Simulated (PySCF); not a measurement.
Ionisation energy of Ac⁸⁴⁺ by level of theory

Ac⁸⁴⁺ [He] 2s2 2p1 (2P) → Ac⁸⁵⁺ [He] 2s2 (1S), as a difference of total energies. All numbers are calculated (PySCF 2.14, scalar relativity by spin-free X2C-1e, in an even-tempered Gaussian basis (18 s from 70 bohr⁻², ratio 2.2; 13 p from 91 bohr⁻², ratio 2.2; 5 d from 330 bohr⁻², ratio 2.4; 5 f from 500 bohr⁻², ratio 2.4; 4 g from 750 bohr⁻², ratio 2.4)). Correlated levels: nothing frozen; virtual orbitals above 40 to 60 times the deepest correlated orbital energy dropped. The calculations carry no spin-orbit coupling.

```csv
method,ionisation energy (eV)
UHF,26708.3
LDA,26694.1
PBE,26710.8
PBE0,26710.4
r2SCAN,26715.6
BP86,26714.4
M06-L,26714.8
MP2 (all electrons),26708.5
SCS-MP2 (all electrons),26708.3
```

A first-order spin-orbit estimate (lowest level to lowest level, LS coupling) adds 2061.4 eV.

For this ion Breit and QED terms and the two-electron picture change, all absent here, outweigh the differences among the correlated methods.

First order in ζ underestimates the shift of j = l − 1/2 levels at high Z.

For comparison: 29160 ± 200 eV (theoretical estimate listed by NIST; NIST Atomic Spectra Database, ionization energies).
